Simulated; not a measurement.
Reactions of C₂H₆BFSe, SMILES `C[Se]BCF`.

Program: an electronic-structure code. Geometries: PBE0-D4/def2-TZVP. ΔE: electronic, gas phase. CCSD(T)/CBS adds triple-zeta CCSD(T) − MP2 to the extrapolated MP2 energy (def2 sets, frozen cores). This one scheme is used for every species. Functionals use def2-TZVPP. def2 core potentials past Kr. For Br, Ge, I, Se, Ti outer-core shells are correlated without core-valence functions, which leaves a few kJ/mol of doubt a bond. Scalar relativity is left out up to krypton. Each species was taken in one conformer, which may not be the lowest. Close contacts that the SMILES don't draw, and that count in the energies: Al···F 2.14 Å in `FC[BH][AlH2]`.

```csv
reaction,CCSD(T)/CBS(def2) (kJ/mol)
`C[Se]BCF` + `F[CH2][AlH][F]` → `C[Se][AlH][F]` + `FCBCF`,-59
`C[Se]BCF` + `[GeH3][Br]` → `F[CH2][GeH2][Br]` + `B[Se]C`,14
`C[Se]BCF` + `C[Se][Ti]([OH])([F])[F]` → `C[Se][Ti]([F])([F])[Se]C` + `OBCF`,?
`C[Se]BCF` + `N#C[CH2][AlH2]` → `C[Se]CC#N` + `FC[BH][AlH2]`,152
`C[Se]BCF` + `[Cl][Ti]([Cl])([Cl])[Cl]` → `FCBCl` + `C[Se][Ti]([Cl])([Cl])[Cl]`,?
`C[Se]BCF` + `O[SiH2]O` → `O[SiH2]OCF` + `B[Se]C`,45
`C[Se]BCF` + `[AlH2][SiH2]O[SiH3]` → `C[Se][BH][AlH2]` + `FC[SiH2]O[SiH3]`,?
`C[Se]BCF` + `NBO[SiH3]` → `C[Se]B[SiH3]` + `NBOCF`,135
`C[Se]BCF` + `[F][Al]([F])[I]` → `FCBI` + `C[Se][Al]([F])[F]`,46
`C[Se]BCF` + `CF` → `FCBCF` + `C[SeH]`,88
```

Fill in the missing values. (Best estimate.)

The calculation gave: `C[Se]BCF` + `C[Se][Ti]([OH])([F])[F]` → `C[Se][Ti]([F])([F])[Se]C` + `OBCF`: -33.2 kJ/mol; `C[Se]BCF` + `[Cl][Ti]([Cl])([Cl])[Cl]` → `FCBCl` + `C[Se][Ti]([Cl])([Cl])[Cl]`: +26.9 kJ/mol; `C[Se]BCF` + `[AlH2][SiH2]O[SiH3]` → `C[Se][BH][AlH2]` + `FC[SiH2]O[SiH3]`: +11.5 kJ/mol.

Largest T1 diagnostic: 0.025, for `[Cl][Ti]([Cl])([Cl])[Cl]`.

Wall times of runs on species here (4 to 13 atoms): PBE0-D4/def2-TZVPP single point (29 runs), 0.55 to 12 s each on 2 to 4 threads, plus one NVIDIA H100 GPU for 3 of the runs; PBE0-D4/def2-TZVP vibrational analysis (21 runs), 7.5 s to 3.5 min each on 2 to 4 threads, plus one NVIDIA H100 GPU for 2 of the runs. They ran on various AMD EPYC, Arm Neoverse and Intel Xeon processors (where recorded). Some hosts and some GPUs were shared, and the program was a development build.
